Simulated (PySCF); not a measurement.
C3H10Si3, SMILES [C@H]1([SiH3])C([SiH2][SiH2]1)=C. Heavy atoms are numbered as in [CH2:1]=[C:2]1[SiH2:3][SiH2:4][C@H:5]1[SiH3:6]. Hydrogens are named by the atom that carries them.

The structure is a stationary point at B3LYP-D3(BJ)/def2-SVP. The structure was generated by enumeration; whether it is a known compound was not checked.

The numbers are results of PySCF with CAM-B3LYP/def2-TZVP, not measurements.

Atomic charges (e), one atom of each kind:

```
atom        Mulliken    IAO  meta-Löwdin
----------  --------  -----  -----------
C1 (CH2)       -0.28  -0.31        -0.26
C2             -0.07  -0.24        -0.19
Si3 (SiH2)      0.14   0.48         0.37
Si4 (SiH2)      0.16   0.48         0.38
C5 (CH)        -0.30  -0.66        -0.53
Si6 (SiH3)      0.23   0.66         0.52
H on C1         0.12   0.14         0.11
H on Si3       -0.03  -0.11        -0.08
H on Si4       -0.03  -0.12        -0.09
H on C5         0.13   0.15         0.13
H on Si6       -0.04  -0.13        -0.10
```

Question: Give the Mayer and Wiberg (Löwdin basis) orders of the bonds. (The exact figures need the calculation; the answer reports its results.)

Answer: 
```json
[
 {"bond": "C1–C2", "Mayer": "1.82", "Wiberg": "2.09"},
 {"bond": "C2–Si3", "Mayer": "0.93", "Wiberg": "1.01"},
 {"bond": "Si3–Si4", "Mayer": "0.96", "Wiberg": "1.04"},
 {"bond": "C2–C5", "Mayer": "0.92", "Wiberg": "1.16"},
 {"bond": "Si4–C5", "Mayer": "0.94", "Wiberg": "1.04"},
 {"bond": "C5–Si6", "Mayer": "0.95", "Wiberg": "1.10"}
]
```
